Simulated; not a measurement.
The numbers below are computed, except where a source is named.
Rn44+, configuration [Kr] 4d6. Code: a radial shooting solver on a logarithmic mesh with Libxc functionals. Model: Dirac Kohn-Sham, exchange-only PBE, spin-unpolarised, spherical densities, finite nucleus; open shells fill j = l - 1/2 first; Fermi nuclear charge, rms radius 5.6915 fm.

Spin-orbit splittings of the eigenvalues, e(l+1/2) - e(l-1/2), with zeta = 2 splitting/(2l+1) and mean radii in bohr:

shell  occ.  splitting (eV)  zeta (eV)  <r> j=l-1/2  <r> j=l+1/2
2p        6            2751       1834      0.05102      0.06043
3p        6           635.3      423.5       0.1519       0.1682
3d       10           133.6      53.43       0.1456       0.1505
4p        6           198.5      132.3       0.3260       0.3513
4d        6           41.12      16.45       0.3396       0.3466

The calculation behind this took 0.09 s of wall time on one thread (processor not recorded).
